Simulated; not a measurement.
Reaction (formal exchange of groups at the Si–N bond): `CC(C)N[Si](Cl)(Cl)Cl` + `[Cl][SnH3]` → `[Cl][SnH2][Si](Cl)(Cl)Cl` + `CC(C)N`

Isolated molecules relaxed with PBE0-D4/def2-TZVP; ΔE leaves out vibrations. CCSD(T)/CBS is the MP2 limit (def2-TZVPP, def2-QZVPP) plus CCSD(T) − MP2 in def2-TZVPP, frozen cores. Functionals use def2-TZVPP. B3LYP here is the variant with VWN-RPA as its local correlation; programs differ in this. HSE06 is defined as in plane-wave codes. def2 core potentials past Kr. For Sn outer-core shells are correlated without core-valence functions, which leaves a few kJ/mol of doubt a bond. One conformer a species, not always the lowest.

```json
{"level": "LDA (SPW92)", "ΔE (kcal/mol)": "11.9", "difference from CCSD(T)/CBS": "-0.2"}
{"level": "PBE-D4", "ΔE (kcal/mol)": "8.9", "difference from CCSD(T)/CBS": "-3.2"}
{"level": "revPBE-D4", "ΔE (kcal/mol)": "9.9", "difference from CCSD(T)/CBS": "-2.2"}
{"level": "BLYP-D4", "ΔE (kcal/mol)": "10.9", "difference from CCSD(T)/CBS": "-1.2"}
{"level": "r2SCAN-D4", "ΔE (kcal/mol)": "12.7", "difference from CCSD(T)/CBS": "0.6"}
{"level": "PBE0-D4", "ΔE (kcal/mol)": "11.0", "difference from CCSD(T)/CBS": "-1.1"}
{"level": "B3LYP-D4", "ΔE (kcal/mol)": "12.4", "difference from CCSD(T)/CBS": "0.3"}
{"level": "r2SCANh-D4", "ΔE (kcal/mol)": "13.0", "difference from CCSD(T)/CBS": "0.9"}
{"level": "r2SCAN0-D4", "ΔE (kcal/mol)": "13.6", "difference from CCSD(T)/CBS": "1.5"}
{"level": "BHLYP-D4", "ΔE (kcal/mol)": "13.9", "difference from CCSD(T)/CBS": "1.8"}
{"level": "CAM-B3LYP-D4", "ΔE (kcal/mol)": "14.8", "difference from CCSD(T)/CBS": "2.7"}
{"level": "ωB97X-V", "ΔE (kcal/mol)": "14.0", "difference from CCSD(T)/CBS": "1.9"}
{"level": "ωB97M-V", "ΔE (kcal/mol)": "14.2", "difference from CCSD(T)/CBS": "2.1"}
{"level": "B2PLYP", "ΔE (kcal/mol)": "12.7", "difference from CCSD(T)/CBS": "0.6"}
{"level": "PBE-QIDH", "ΔE (kcal/mol)": "13.0", "difference from CCSD(T)/CBS": "0.9"}
{"level": "PBE", "ΔE (kcal/mol)": "8.1", "difference from CCSD(T)/CBS": "-4.0"}
{"level": "revPBE", "ΔE (kcal/mol)": "6.9", "difference from CCSD(T)/CBS": "-5.2"}
{"level": "BLYP", "ΔE (kcal/mol)": "9.1", "difference from CCSD(T)/CBS": "-3.0"}
{"level": "PBE0", "ΔE (kcal/mol)": "10.3", "difference from CCSD(T)/CBS": "-1.8"}
{"level": "B3LYP", "ΔE (kcal/mol)": "11.2", "difference from CCSD(T)/CBS": "-0.9"}
{"level": "r2SCANh", "ΔE (kcal/mol)": "12.6", "difference from CCSD(T)/CBS": "0.5"}
{"level": "r2SCAN0", "ΔE (kcal/mol)": "13.1", "difference from CCSD(T)/CBS": "1.0"}
{"level": "HSE06", "ΔE (kcal/mol)": "10.2", "difference from CCSD(T)/CBS": "-1.9"}
{"level": "BHLYP", "ΔE (kcal/mol)": "14.0", "difference from CCSD(T)/CBS": "1.9"}
{"level": "CAM-B3LYP", "ΔE (kcal/mol)": "14.2", "difference from CCSD(T)/CBS": "2.1"}
{"level": "LC-ωPBE", "ΔE (kcal/mol)": "13.8", "difference from CCSD(T)/CBS": "1.7"}
{"level": "RPA@PBE/def2-TZVPP", "ΔE (kcal/mol)": "13.7", "difference from CCSD(T)/CBS": "1.6"}
{"level": "HF/def2-SVP", "ΔE (kcal/mol)": "16.8", "difference from CCSD(T)/CBS": "4.7"}
{"level": "MP2/def2-SVP", "ΔE (kcal/mol)": "16.2", "difference from CCSD(T)/CBS": "4.1"}
{"level": "CCSD(T)/def2-SVP", "ΔE (kcal/mol)": "14.9", "difference from CCSD(T)/CBS": "2.8"}
{"level": "HF/def2-TZVPP", "ΔE (kcal/mol)": "16.3", "difference from CCSD(T)/CBS": "4.2"}
{"level": "MP2/def2-TZVPP", "ΔE (kcal/mol)": "14.2", "difference from CCSD(T)/CBS": "2.1"}
{"level": "SCS-MP2/def2-TZVPP", "ΔE (kcal/mol)": "14.5", "difference from CCSD(T)/CBS": "2.4"}
{"level": "CCSD/def2-TZVPP", "ΔE (kcal/mol)": "14.4", "difference from CCSD(T)/CBS": "2.3"}
{"level": "CCSD(T)/def2-TZVPP", "ΔE (kcal/mol)": "14.0", "difference from CCSD(T)/CBS": "1.9"}
{"level": "HF/def2-QZVPP", "ΔE (kcal/mol)": "16.4", "difference from CCSD(T)/CBS": "4.3"}
{"level": "MP2/def2-QZVPP", "ΔE (kcal/mol)": "13.1", "difference from CCSD(T)/CBS": "1.0"}
{"level": "SCS-MP2/def2-QZVPP", "ΔE (kcal/mol)": "13.5", "difference from CCSD(T)/CBS": "1.4"}
{"level": "MP2/CBS(def2)", "ΔE (kcal/mol)": "12.2", "difference from CCSD(T)/CBS": "0.1"}
{"level": "CCSD/CBS(def2)", "ΔE (kcal/mol)": "12.5", "difference from CCSD(T)/CBS": "0.4"}
{"level": "CCSD(T)/CBS", "ΔE (kcal/mol)": "12.1", "difference from CCSD(T)/CBS": "0"}
```

Largest T1 diagnostic among the species: 0.012.

The D4 term adds +1.1 kcal/mol with B3LYP and +0.7 kcal/mol with PBE0; it sums over pairs of atoms, weighted by their polarisabilities, and B3LYP, whose exchange is more repulsive, gets the larger term. Leaving LDA and LC-ωPBE aside and taking each functional with its dispersion term where it has one, the values spread over 5.9 kcal/mol, from PBE-D4 to CAM-B3LYP-D4. LDA lies +3.8 kcal/mol from PBE without D4.

CCSD(T)/CBS has its own doubt, a few kJ/mol and more with outer-core shells, so smaller differences from it don't rank the levels.

Wall times of runs on species here (5 to 16 atoms): BHLYP-D4/def2-TZVPP single point (4 runs), 1.1 to 7 s each on 2 to 4 threads, plus one NVIDIA H100 GPU for 2 of the runs; CAM-B3LYP-D4/def2-TZVPP single point (4 runs), 1.3 to 6.5 s each on 2 to 4 threads, plus one NVIDIA H100 GPU for 2 of the runs; r2SCAN0-D4/def2-TZVPP single point (4 runs), 1.7 to 6 s each on 2 to 4 threads, plus one NVIDIA H100 GPU for 2 of the runs; B3LYP-D4/def2-TZVPP single point (4 runs), 1.4 to 7.5 s each on 2 to 4 threads, plus one NVIDIA H100 GPU for 2 of the runs; wB97M-V/def2-TZVPP single point (4 runs), 3.6 to 14 s each on 2 to 4 threads, plus one NVIDIA H100 GPU for 2 of the runs; CCSD(T)/def2-QZVPP single point, 2.9 min on one NVIDIA H100 GPU, with 3 threads. They ran on AMD EPYC 7R13 or Arm Neoverse V2 (where recorded). Some hosts and some GPUs were shared with other jobs. The program was a development build.
